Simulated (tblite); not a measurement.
H$_{2}$ISi, charge +1, singlet, geometry from GFN2-xTB (a state made from the parent by changing its charge); GFN1-xTB with ALPB(water) (tblite 0.6.0).

Here is a job for tblite.
```
$ tblite run mol.xyz --method gfn1 --charge 1 --spin 0 --alpb water --json tblite.json --no-restart

# file mol.xyz
4

Si    -1.82000623     0.04632075    -0.02382735
I      0.57599065    -0.01465946     0.00754081
H     -2.49146625     1.33625566    -0.02296859
H     -2.55595083    -1.20779449    -0.04311171
```

It wrote (shortened):

```
xTB calculator
 | screened Coulomb repulsion
 | Coulomb electrostatics
 |  * isotropic Klopman-Ohno-Mataga-Nishimoto electrostatics
 |  * onsite third-order electrostatics
 | DFT-D3(BJ) dispersion correction
 | Interactions (3)
 | [1] alpb/gbsa reaction field model
 | [2] cds contribution to solvation
 | [3] empirical free energy shift and standard state/solvent correction

halogen bonding energy    0.0000000000000E+00 Eh
repulsion energy          3.9880116579278E-02 Eh
dispersion energy        -1.1152641461393E-03 Eh
interaction energy       -1.4678022512480E-03 Eh
number of electrons       1.2000000000000E+01 e
integral cutoff           2.8146159136829E+01 bohr

------------------------------------------------------------
  cycle        total energy    energy error   density error
------------------------------------------------------------
      1     -6.481408723723  -6.5187058E+00   3.7500332E-01
      2     -6.500037679647  -1.8628956E-02   1.8532389E-01
      3     -6.498279884601   1.7577950E-03   5.9172895E-02
      4     -6.502356491655  -4.0766071E-03   2.5490764E-02
      5     -6.502832386846  -4.7589519E-04   1.0415135E-02
      6     -6.502798266763   3.4120084E-05   1.1445295E-02
      7     -6.502997114388  -1.9884763E-04   6.0623479E-04
      8     -6.502997717804  -6.0341607E-07   3.8062899E-05
      9     -6.502997719387  -1.5827561E-09   1.6774802E-05
------------------------------------------------------------

electronic energy        -6.5402947695687E+00 Eh
total energy             -6.5029977193869E+00 Eh

Post processing:
 | Mayer-Wiberg bond orders

[Info] JSON dump of results written to 'tblite.json'
```
